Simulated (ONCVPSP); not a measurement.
**Which change was made? (Pu, ONCV)**

ONCVPSP 4.0.1 input, shortened (lines: element, Z, core and valence counts, functional; n l f; lmax; l rc ep ncon nbas qcut; lloc lpopt rc5 dvloc0; l nproj debl; icmod fcfact rcfact), PBEsol, fully relativistic:

```
  Pu 94.00   13    4  -116133      upf
    1    0    2.00
    2    0    2.00
    2    1    6.00
    3    0    2.00
    3    1    6.00
    3    2   10.00
    4    0    2.00
    4    1    6.00
    4    2   10.00
    4    3   14.00
    5    0    2.00
    5    1    6.00
    5    2   10.00
    5    3    6.00
    6    0    2.00
    6    1    6.00
    7    0    0.50
    3
    0    2.60    0.00    4    7    3.80
    1    1.75    0.00    3    8    5.00
    2    2.40    0.31    3    8    4.40
    3    1.90    0.00    3    8    9.90
    4    3    1.20    2.00
    0    2    0.30
    1    2    0.90
    2    2    3.70
    3    2    3.20
    1    0.45    0.00
```

Open shells are filled in proportion to 2j + 1.

In the p channel the program set the typed energies aside and used -1.092, 0.250 Ha (j = l + 1/2; the other j can differ). In the d channel the program set the typed energies aside and used 0.050, 3.750 Ha (j = l + 1/2; the other j can differ).

Cutoffs, loose and tight: the cutoffs (Ha) at which the residual kinetic energy of the hardest occupied pseudo-wave falls to 1 and 0.1 mHa per electron. They do not see the model core or the augmentation charge, which bear on the density cutoff. Test errors are all-electron minus pseudo excitation energies from the reference, over the configurations 5f6 6s2 6p6 7s2; 5f6 6s2 6p6 7s1; 5f6 6s2 6p6 7s0; 5f7 6s2 6p6 7s0; variants that change the core or the reference have their own tests.

The base gives: outcome: generated, projector energies reset by the program; cutoff, loose: 35 Ha; cutoff, tight: 71 Ha; bound ghosts: s; GHOST(+) flags above zero: p3/2, d5/2, p1/2, d3/2; largest test error (meV): +9.2.

(1) After one change the result is: outcome: generated, projector energies reset by the program; cutoff, loose: 29 Ha; cutoff, tight: 71 Ha; bound ghosts: s; GHOST(+) flags above zero: p3/2, d5/2, p1/2, d3/2; largest test error (meV): +30. Which change was it?
A. f: rc 2.72
B. f: rc 2.46
C. f: rc 2.12
D. f: rc 1.34

Answers

(1) B. The others give: f: rc 2.72 → outcome: generated, projector energies reset by the program; cutoff, loose: 25 Ha; cutoff, tight: 71 Ha; bound ghosts: s; GHOST(+) flags above zero: p3/2, d5/2, p1/2, d3/2; largest test error (meV): +50 | f: rc 1.34 → outcome: generated, projector energies reset by the program; cutoff, loose: 45 Ha; cutoff, tight: 76 Ha; bound ghosts: s; GHOST(+) flags above zero: p3/2, d5/2, p1/2, d3/2; largest test error (meV): -2.2 | f: rc 2.12 → outcome: generated, projector energies reset by the program; cutoff, loose: 33 Ha; cutoff, tight: 71 Ha; bound ghosts: s; GHOST(+) flags above zero: p3/2, d5/2, p1/2, d3/2; largest test error (meV): +15.

Timing: 5 timed runs behind this took 8.5 to 8.6 s of wall time each (median 8.6 s), on one thread (processor not recorded).
